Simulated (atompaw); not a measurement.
# How hard is this berkelium PAW (atompaw) potential?

atompaw 4.2.0.5 input, output lines left out:

```
Bk 97
LDA-PW scalarrelativistic loggrid 2001 logderivrange -11 5 401
7 7 6 5 0 0
7 0 1
7 1 0
6 2 0
5 3 9
0 0 0
c
c
c
c
c
v
v
c
c
c
c
v
v
c
c
v
v
c
v
3
2.35 1.90 2.35 1.20
n
n
n
y
0.15
n
custom rrkj gramschmidtortho besselshape
4 1 troulliermartins
1.85
2.05
2.20
2.35
1.20
1.10
1.65
1.65
```

The pseudo-atom Hamiltonian at the reference potential is diagonalised in spherical Bessel functions j_l(qr) that vanish at 20 bohr, with q² up to the cutoff. All-electron valence levels (Ry): 6s -4.5103, 7s -0.7020, 6p -2.2459, 7p -0.3849, 5d -9.4066, 6d -0.5022, 5f -0.7590.

Task: How do the lowest levels (Ry) of each channel move with the cutoff, and are there ghosts?

Result:

```csv
cutoff (Ry),s #1,s #2,p #1,p #2,p #3,d #1,d #2,d #3,d #4,f #1,f #2,Σ f·Δε (mRy)
8,-4.4606,-0.6863,-2.1886,-0.3647,-0.1170,-1.4738,-0.1995,-0.0590,0.0819,-0.0735,0.0152,85960.8
21,-4.5101,-0.7018,-2.2457,-0.3846,-0.1229,-6.0578,-0.3324,-0.1013,0.0146,-0.1305,-0.0514,39151.0
40,-4.5102,-0.7020,-2.2459,-0.3849,-0.1230,-8.9928,-0.4815,-0.1301,-0.0167,-0.7334,-0.0699,4372.9
70,-4.5103,-0.7020,-2.2460,-0.3849,-0.1230,-9.3978,-0.5051,-0.1337,-0.0199,-0.7583,-0.0701,98.7
110,-4.5103,-0.7020,-2.2460,-0.3849,-0.1230,-9.4068,-0.5067,-0.1338,-0.0199,-0.7589,-0.0701,3.0
200,-4.5103,-0.7020,-2.2460,-0.3849,-0.1230,-9.4070,-6.8343,-0.5021,-0.1336,-0.7590,-0.0701,0.5
400,-4.5103,-0.7020,-2.2460,-0.3849,-0.1230,-9.4070,-7.0703,-0.5022,-0.1336,-0.7590,-0.0701,0.0
```

Result: ghost state, extra bound levels that the all-electron valence spectrum of the same l lacks: d at -96.2 eV (a true bound ghost makes a file unfit for plane-wave use); 10 mRy is reached at 90 Ry and 1 mRy at 160 Ry.

The cutoffs count occupied waves only; the empty 6d level needs 140 Ry at the loose tolerance.

Cost: the atompaw run behind this took 7.8 s of wall time on one thread (processor not recorded).
